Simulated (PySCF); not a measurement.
An unknown is described by computed data only.

Formula: C4H10N2OSi3.

| Item | Value |
| --- | --- |
| NMR, other nuclei | isotropic shieldings of nuclei other than C and H, by class: -98 (1 N), 198 (1 N), -598 (1 O), 395 (2 Si), 427 (1 Si) ppm [GIAO PBE0/pcSseg-1] |
| 13C NMR | chemical shifts (computed TMS as zero) by class: 238.5 (1 C), 167.0 (1 C), 126.4 (1 C), 83.4 (1 C) ppm [GIAO PBE0/pcSseg-1] |
| Rotational structure | rotational constants A, B, C: 1.361, 0.426, 0.359 GHz [GFN2-xTB] |
| 1H NMR | chemical shifts (computed TMS as zero) by class: 12.00 (1 H), 7.09 (1 H), 4.95 (6 H), 4.85 (1 H), 4.36 (1 H) ppm [GIAO PBE0/pcSseg-1] |
| Dipole | 5.46 D [PBE0/pcSseg-1] |

The electronic properties come from PySCF, for the isolated species, density fitting. Levels stand in brackets. Isolated species at its GFN2-xTB geometry (one conformer only). GFN2-xTB frequencies show an imaginary mode (46i cm⁻¹), so this geometry is no minimum at that level. NMR values are class means; diastereotopic atoms form classes of their own.

Task: Propose a structure and show how it fits.

Result: Numbering: `[N:1]#[C:2][Si@H:3]([CH:4]=[O:5])/[CH:6]=[CH:7]\[N:8]([SiH3:9])[SiH3:10]`. Its formula, C4H10N2OSi3, gives 4 degrees of unsaturation: 0 rings and 4 π bonds in the structure found. 4 carbons fall into 4 classes; from least to most shielded: carbonyl carbon [C4] (238.5 ppm), vinylic carbon bearing nitrogen [C7] (167.0 ppm), cyano carbon [C2] (126.4 ppm), alkene CH carbon [C6] (83.4 ppm). Hydrogen classes from least to most shielded: 1 H on a carbonyl carbon, C4 (12.00 ppm), 1 H on a vinylic carbon bearing nitrogen, C7 (7.09 ppm), 6 H on 2 SiH3 silicons, Si9/Si10 (4.95 ppm, a mean of values up to 1.1 ppm apart in this geometry), 1 H on an SiH silicon, Si3 (4.85 ppm), 1 H on an alkene CH carbon, C6 (4.36 ppm). The other shieldings belong to: -98 ppm, cyano nitrogen [N1]; 198 ppm, nitrogen bridging silicon atoms [N8]; -598 ppm, carbonyl oxygen [O5]; 395 ppm, SiH3 silicon [Si9/Si10]; 427 ppm, SiH silicon [Si3]. The optimised geometry has point group C1 and is an asymmetric top. Structure: `N#C[Si@H](C=O)/C=C\N([SiH3])[SiH3]`. Computed isomers that give other values at the same levels: `CC(=O)N[Si]1(C#N)[SiH2]C[SiH2]1` (13C chemical shifts (computed TMS as zero) by class: 181.1 (1 C), 125.8 (1 C), 23.8 (1 C), -11.4 (1 C) ppm). The assignments are read from this structure; whether some other isomer fits the data as well wasn't checked. The mirror image fits equally.

Shape of the structure used: `[N:1]#[C:2][Si@H:3]([CH:4]=[O:5])/[CH:6]=[CH:7]\[N:8]([SiH3:9])[SiH3:10]`: C2–Si3–C4–O5 126°, C2–Si3–C6–C7 -90°, C6–C7–N8–Si9 23°.

Cost: of two timed runs behind this (PBE0/pcSseg-1 NMR shielding; inputs of 20 atoms), the shorter took 63 s of wall time and the longer 3.5 min, on one thread of Arm Neoverse V2 or Intel Xeon at 2.5 GHz. The hosts were shared with other jobs.
